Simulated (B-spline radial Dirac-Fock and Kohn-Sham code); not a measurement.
Ra: photoemission with 3460 eV photons

System: the Ra atom, configuration [Rn] 7s2.

Level of theory: a relativistic central-field model (Hartree-Slater potential of the initial state, Latter tail, multipole expansion of the photon field, Dirac-Fock thresholds); a radial finite-basis atomic code. The asymmetry parameter β is from the dipole term alone. Kinetic energies are from the vacuum level.

| subshell | electrons | binding (eV) | kinetic (eV) | σ (kb) | β |
| --- | --- | --- | --- | --- | --- |
| 3d3/2 | 4 | 3258.2 | 201.8 | 188 | 0.38 |
| 3d5/2 | 6 | 3115.5 | 344.5 | ? | ? |
| 4s | 2 | 1223.2 | 2236.8 | 9.09 | 1.81 |
| 4p1/2 | 2 | 1072.1 | 2387.9 | 11.3 | 1.63 |
| 4p3/2 | 4 | 892.8 | 2567.2 | 27.3 | 1.61 |
| 4d3/2 | 4 | 649.2 | 2810.8 | 30.3 | 1.35 |
| 4d5/2 | 6 | 615.9 | 2844.1 | 41.9 | 1.36 |
| 4f5/2 | 6 | 294.8 | 3165.2 | 15.3 | 1.06 |
| 4f7/2 | 8 | 286.9 | 3173.1 | 19.1 | 1.04 |
| 5s | 2 | 265.2 | 3194.8 | 2.41 | 1.83 |
| 5p1/2 | 2 | 206.9 | 3253.1 | 2.74 | 1.71 |
| 5p3/2 | 4 | 168.0 | 3292.0 | 6.10 | 1.69 |
| 5d3/2 | 4 | 80.26 | 3379.7 | 5.04 | 1.42 |
| 5d5/2 | 6 | 74.67 | 3385.3 | 6.87 | 1.40 |
| 6s | 2 | 42.33 | 3417.7 | 0.471 | 1.83 |
| 6p1/2 | 2 | 24.78 | 3435.2 | 0.445 | 1.72 |
| 6p3/2 | 4 | 18.80 | 3441.2 | 0.910 | 1.70 |
| 7s | 2 | 4.35 | 3455.6 | 0.0446 | 1.83 |

**Question.** What are σ and β for 3d5/2?

**Answer.** σ = 262 kb, the largest of all subshells and 42 % of the total, and β = 0.63.

Run: 9.1 s of CPU time on 1 thread of Neoverse-V1 (shared host), peak memory 0.50 GiB.

Values without a named source are computed, but for edge energies of neutral atoms, which are taken from tables.
